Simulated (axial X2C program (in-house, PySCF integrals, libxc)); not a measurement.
**Photoelectron levels of NhO⁻ by EOM-IP-CCSD**

Computed with an in-house all-electron X2C program for linear molecules (integrals from PySCF): two-component X2C with atomic mean-field Coulomb and Gaunt terms, Gaussian nuclei, basis Nh dyall-acv3z, O dyall-av3z with contracted cores.

R = 2.088 Å (near the PBE0 minimum at charge -1 of the determinant lowest at the starting distance; the state shown can have its own minimum elsewhere).

Hartree–Fock spinors of NhO⁻ (one of each Kramers pair; a window near the gap, which can cut inner shells):

```csv
ω,occupied,ε (eV),character
3/2,yes,-10.06,"91% Nh d, 7% O p"
5/2,yes,-9.87,100% Nh d
1/2,yes,-9.68,"57% Nh s, 25% Nh d, 13% O p"
3/2,yes,-5.36,"85% O p, 9% Nh d, 3% Nh f"
1/2,yes,-4.85,"74% O p, 12% Nh d, 5% Nh s"
1/2,yes,-2.42,"51% Nh p, 39% O p, 6% Nh s"
1/2,no,2.22,98% Nh p
3/2,no,2.24,100% Nh p
1/2,no,2.24,100% Nh p
1/2,no,3.70,"95% Nh s, 3% Nh p"
3/2,no,5.39,"76% Nh p, 18% Nh d, 5% O p"
1/2,no,5.40,"69% Nh p, 22% Nh d, 8% O p"
```

Vertical detachment energies of NhO⁻ to the states of NhO:

```json
{"Ω of NhO": "1/2", "vertical detachment energy (eV)": "2.175", "above lowest (cm⁻¹)": "0", "ionised spinor": "55% O pπ, 24% O pσ, 7% Nh pσ", "one-hole weight": "0.88"}
{"Ω of NhO": "3/2", "vertical detachment energy (eV)": "2.337", "above lowest (cm⁻¹)": "1311", "ionised spinor": "90% O pπ", "one-hole weight": "0.87"}
{"Ω of NhO": "1/2", "vertical detachment energy (eV)": "2.820", "above lowest (cm⁻¹)": "5205", "ionised spinor": "30% Nh pπ, 23% O pσ, 21% O pπ", "one-hole weight": "0.93"}
{"Ω of NhO": "1/2", "vertical detachment energy (eV)": "8.812", "above lowest (cm⁻¹)": "53531", "ionised spinor": "32% Nh dσ, 23% Nh sσ, 16% O pσ", "one-hole weight": "0.82"}
{"Ω of NhO": "3/2", "vertical detachment energy (eV)": "9.255", "above lowest (cm⁻¹)": "57107", "ionised spinor": "78% Nh dπ, 19% Nh dδ", "one-hole weight": "0.92"}
{"Ω of NhO": "5/2", "vertical detachment energy (eV)": "9.334", "above lowest (cm⁻¹)": "57741", "ionised spinor": "100% Nh dδ", "one-hole weight": "0.93"}
```

This point took 33 s on 1 thread of Intel(R) Xeon(R) Processor @ 2.30GHz, with other jobs on the host.

Reference electrons by ω block (each with its −ω partner): 1/2: 33, 3/2: 18, 5/2: 8, 7/2: 2. 20 electrons of NhO⁻ correlated (inner shells frozen), 94 natural virtual spinors (a truncated set); levels can be off by some tenths of an eV. Roots sought by Ω: (1/2: 4, 3/2: 3, 5/2: 1); the list ends where they run out and leaves out roots under 60 % one-particle weight. The solver can skip a root, and states that need a further excitation, which the method places far too high, are missing though they may lie low or lowest. T1 of the reference 0.036 (Lee–Taylor). Number of frozen shells: Nh 6 s, 5 p, 3 d, 2 f; O 1 s. Large amplitudes in the reference (orbital relaxation or multireference character) lower the reliability.
